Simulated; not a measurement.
The numbers below are computed, except where a source is named.
Bh2+, configuration [Rn] 5f14 6d4 6f1 (not the ground configuration).

Code: a radial shooting solver on a logarithmic mesh with Libxc functionals. Model: Dirac Kohn-Sham, BLYP, spin-unpolarised, spherical densities, point nucleus; open shells fill j = l - 1/2 first.

Energy parts (hartree):
total: -41885.5037
kinetic: 57889.8579
electron-nucleus: -114197.5793
Hartree: 15065.6563
exchange-correlation: -643.4386

Orbitals (lengths in bohr, moments of r in powers of bohr; <r^-3> diverges for s and p1/2):
orbital,occ.,eigenvalue (hartree),<r^-3>
1s1/2,2,-6254.768,-
2s1/2,2,-1243.722,-
2p1/2,2,-1203.297,-
2p3/2,4,-893.7806,62080
3s1/2,2,-329.0572,-
3p1/2,2,-311.0411,-
3p3/2,4,-236.9533,16500
3d3/2,4,-210.9024,2979
3d5/2,6,-197.5909,2063
4s1/2,2,-91.84233,-
4p1/2,2,-83.45652,-
4p3/2,4,-62.74441,4724
4d3/2,4,-50.25848,827.0
4d5/2,6,-46.77359,553.2
4f5/2,6,-30.33987,148.0
4f7/2,8,-29.33537,135.2
5s1/2,2,-23.11668,-
5p1/2,2,-19.53689,-
5p3/2,4,-13.83749,1291
5d3/2,4,-8.78754,199.7
5d5/2,6,-7.96622,130.6
6s1/2,2,-4.37898,-
6p1/2,2,-3.20884,-
5f5/2,6,-2.18381,23.07
6p3/2,4,-2.18135,215.7
5f7/2,8,-2.03363,20.56
6d3/2,4,-0.94301,18.95
6d5/2,0,-0.86789,11.71
6f5/2,1,-0.23197,0.1980
6f7/2,0,-0.23073,0.1882

The highest occupied level is 6f5/2 at -6.312 eV. The configuration is held as typed, so some empty levels lie below it. Summed over all electrons, <r^2> = 82.81 bohr^2, which gives a Langevin (diamagnetic) susceptibility term of -65.6 x 10^-6 cm^3/mol.

The run behind this needed 0.32 s on one thread (processor not recorded).
